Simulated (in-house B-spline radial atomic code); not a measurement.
Orbital energies and mean radii along the 70-electron series, configuration [Xe] 4f14 5d2. The effective charge is n√(-2ε), a non-relativistic measure. Computed with an all-electron radial atomic-structure program (B-spline basis): Dirac-Hartree-Fock, average of the configuration, finite nuclei.

| ion | Z | energy of 5p1/2 (Eh) | mean radius of 5p1/2 (bohr) | energy of 5d3/2 (Eh) | mean radius of 5d3/2 (bohr) | effective charge of 5p1/2 |
| --- | --- | --- | --- | --- | --- | --- |
| Hf2+ | 72 | -2.367 | 1.279 | -0.78633 | 2.084 | 10.879 |
| Ta3+ | 73 | -3.0302 | 1.2216 | -1.2802 | 1.8174 | 12.309 |
| W4+ | 74 | -3.7668 | 1.1683 | -1.8404 | 1.6431 | 13.724 |
| Re5+ | 75 | -4.5678 | 1.1194 | -2.4598 | 1.5144 | 15.113 |
| Os6+ | 76 | -5.4289 | 1.0746 | -3.1344 | 1.4126 | 16.476 |
| Ir7+ | 77 | -6.3475 | 1.0335 | -3.8618 | 1.3286 | 17.815 |
| Pt8+ | 78 | -7.3219 | 0.99552 | -4.64 | 1.2573 | 19.134 |
| Au9+ | 79 | -8.3512 | 0.96045 | -5.4676 | 1.1955 | 20.434 |
| Hg10+ | 80 | -9.4345 | 0.92789 | -6.3438 | 1.1411 | 21.719 |
| Tl11+ | 81 | -10.571 | 0.89757 | -7.2676 | 1.0926 | 22.991 |
| Pb12+ | 82 | -11.762 | 0.86925 | -8.2384 | 1.0489 | 24.251 |
| Bi13+ | 83 | -13.005 | 0.8427 | -9.2556 | 1.0093 | 25.5 |
| Po14+ | 84 | -14.302 | 0.81776 | -10.319 | 0.97313 | 26.741 |
| At15+ | 85 | -15.652 | 0.79427 | -11.428 | 0.93986 | 27.975 |
| Rn16+ | 86 | -17.055 | 0.77209 | -12.582 | 0.90914 | 29.202 |
| Fr17+ | 87 | -18.511 | 0.75109 | -13.781 | 0.88064 | 30.423 |
| Ra18+ | 88 | -20.022 | 0.73118 | -15.025 | 0.85411 | 31.64 |
| Ac19+ | 89 | -21.587 | 0.71227 | -16.313 | 0.82932 | 32.853 |
| Th20+ | 90 | -23.206 | 0.69427 | -17.647 | 0.80608 | 34.063 |

(1) How does the screening of 5p1/2 change?

Results:

(1) Z less the effective charge goes from 61.12 at Z = 72 to 55.94 at Z = 90; as the effective charge is taken from the energy by the non-relativistic formula, relativistic binding enters this too.

Time and hardware: 19 timed runs behind this took 0.82 to 2.3 s of wall time each (median 1.5 s), on one thread (processor not recorded).
